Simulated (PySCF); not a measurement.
B(H)3(OMe2) (C2H9BO), SMILES B.COC (of its parts, which are bonded in the computed structure), neutral, multiplicity 1. Geometry: PBE-D3(BJ)/def2-SVP. The structure was generated by enumeration; whether it is a known compound was not checked.

Level of theory: PBE-D3(BJ)/def2-SVP run with PySCF.

Harmonic wavenumbers (cm⁻¹): 165, 208, 209, 283, 338, 386, 550, 885, 891, 902, 1049, 1110, 1113, 1117, 1134, 1162, 1166, 1219, 1376, 1394, 1394, 1414, 1424, 1430, 2369, 2458, 2491, 2962, 2968, 3061, 3064, 3127, 3128. Rotational constants (GHz): 8.645, 7.882, 4.673; symmetry number 1.

### Question
Work out the zero-point energy and the ideal-gas rigid-rotor harmonic-oscillator thermochemistry at 298.15 K and 1 atm.

### Answer
ZPE = ½ Σ hcν = ½ × 47947 cm⁻¹ = 68.54 kcal/mol. H − E(el) = 73.07 kcal/mol. Entropy in cal/(mol K): translation 38.19, rotation 24.43, vibration 11.89, total 74.50. G − E(el) = 50.85 kcal/mol. Cp = 23.64 cal/(mol K).
